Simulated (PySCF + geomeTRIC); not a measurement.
A geometry relaxed with PBE0-D3(BJ)/def2-TZVP (PySCF + geomeTRIC), charge 0, multiplicity 1:

```xyz
12

C      0.3659    -0.3437    -0.3734
H      2.8686    -1.2161     0.4211
H     -2.5847    -0.3575     0.9314
Si     2.1471     0.0140    -0.0077
H      2.2255     1.0259     1.0800
H     -2.5976     0.9272    -0.2625
H     -0.4159     0.9717     1.0500
C     -0.6426     0.2445     0.2701
H      0.1192    -1.0682    -1.1502
H     -2.2442    -0.7365    -0.7682
H      2.8509     0.5392    -1.2104
C     -2.0905    -0.0002     0.0223
```

### Question
Write the SMILES of this molecule.

### Answer
`C/C=C/[SiH3]`
